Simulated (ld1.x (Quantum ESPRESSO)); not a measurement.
How hard is this indium ultrasoft potential?

indium (In), ultrasoft, made with ld1.x (Quantum ESPRESSO) 7.5 (Wu–Cohen, fully relativistic). Core [Kr] 4d10, reference 5s2 5p1. Waves: 5s (bound): rcut 1.85, rcutus 2.45 bohr; 5s channel at -0.2 Ry: rcut 1.85, rcutus 2.45 bohr; 5p (bound): rcut 2.40, rcutus 3.25 bohr; 5p channel at 2.35 Ry: rcut 2.40, rcutus 3.25 bohr; 5d channel at 0.35 Ry: rcut 2.80, rcutus 3.10 bohr. Local part: all-electron potential smoothed inside 2.95 bohr (lloc = -2). Core correction: a·sin(br)/r model core inside 2.55 bohr. Augmentation charge: PSQ, inside the norm-conserving radii.

Open shells are filled in proportion to 2j + 1 (rel_dist='average').

The pseudo-atom Hamiltonian at the reference potential is diagonalised in spherical Bessel functions j_l(qr) that vanish at 20 bohr, with q² up to the cutoff. All-electron valence levels (Ry): 5s -0.6076, 5p1/2 -0.1997, 5p3/2 -0.1767.

Question: How do the lowest levels (Ry) of each channel move with the cutoff, and are there ghosts?

Answer:

| cutoff (Ry) | s #1 | s #2 | p1/2 #1 | p1/2 #2 | p3/2 #1 | p3/2 #2 | d3/2 #1 | d5/2 #1 | d5/2 #2 | f #1 | Σ f·Δε (mRy) |
| --- | --- | --- | --- | --- | --- | --- | --- | --- | --- | --- | --- |
| 8 | -0.6075 | -0.0221 | -0.1997 | 0.0233 | -0.1767 | 0.0258 | 0.0458 | 0.0459 | 0.1342 | 0.0999 | 0.3 |
| 10 | -0.6075 | -0.0221 | -0.1997 | 0.0233 | -0.1767 | 0.0258 | 0.0458 | 0.0459 | 0.1342 | 0.0999 | 0.2 |
| 400 | -0.6076 | -0.0221 | -0.1998 | 0.0233 | -0.1767 | 0.0258 | 0.0458 | 0.0459 | 0.1342 | 0.0999 | 0.0 |

Result: no extra level below or beside the all-electron valence levels (s, p1/2, p3/2, d3/2, d5/2, f tested); 10 mRy is reached at 6 Ry and 1 mRy at 6 Ry.

Test run stopped at test 4 of 7 (negative rho).

The run behind this took 3 s of wall time on one thread (processor not recorded).
